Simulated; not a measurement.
Consider the ligand exchange at the Si–O bond: `[NH2][Zn][O][SiH3]` + `CS[SiH2]O` → `CS[SiH2]O[SiH3]` + `[NH2][Zn][OH]`.

Calculated with an electronic-structure code (gas phase, PBE0-D4/def2-TZVP geometries, no zero-point term in ΔE). CCSD(T)/CBS adds triple-zeta CCSD(T) − MP2 to the extrapolated MP2 energy (def2 sets, frozen cores). DFT in def2-TZVPP. B3LYP here is the variant with VWN-RPA as its local correlation; programs differ in this. Scalar relativity is left out up to krypton. Each species was taken in one conformer, which may not be the lowest.

```csv
level,ΔE (kcal/mol),difference from CCSD(T)/CBS
PBE-D4,0.5,-0.6
PBE0-D4,1.2,0.1
B3LYP-D4,0.4,-0.7
ωB97X-V,1.4,0.3
ωB97M-V,1.4,0.3
PBE,1.5,0.4
r2SCAN,1.7,0.6
PBE0,2.2,1.1
B3LYP,2.1,1.0
HF/def2-TZVPP,3.8,2.7
MP2/def2-TZVPP,1.5,0.4
HF/def2-QZVPP,3.6,2.5
MP2/def2-QZVPP,1.1,0.0
SCS-MP2/def2-QZVPP,1.5,0.4
MP2/CBS(def2),0.9,-0.2
CCSD/CBS(def2),1.4,0.3
CCSD(T)/CBS,1.1,0
```

Largest T1 diagnostic among the species: 0.017.

The D4 term adds −1.6 kcal/mol with B3LYP and −1.0 kcal/mol with PBE0; it sums over pairs of atoms, weighted by their polarisabilities, and B3LYP, whose exchange is more repulsive, gets the larger term. In def2-TZVPP, CCSD(T) changes the Hartree–Fock value by −2.0 kcal/mol (the triples alone add −0.3 kcal/mol) and MP2 by −2.3 kcal/mol.

Wall-clock times of runs on species here (6 to 13 atoms): PBE-D4/def2-TZVPP single point (4 runs), 2.1 to 3.8 s each; B97M-V/def2-TZVPP single point (3 runs), 4.4 to 14 s each; MP2/def2-QZVPP single point (2 runs), 29 to 36 s each; CCSD(T)/def2-TZVPP single point (2 runs), 2.2 to 5.3 min each. They ran on 2 to 4 threads of Arm Neoverse V1 (where recorded). Some hosts were shared with other jobs. The program was a development build.
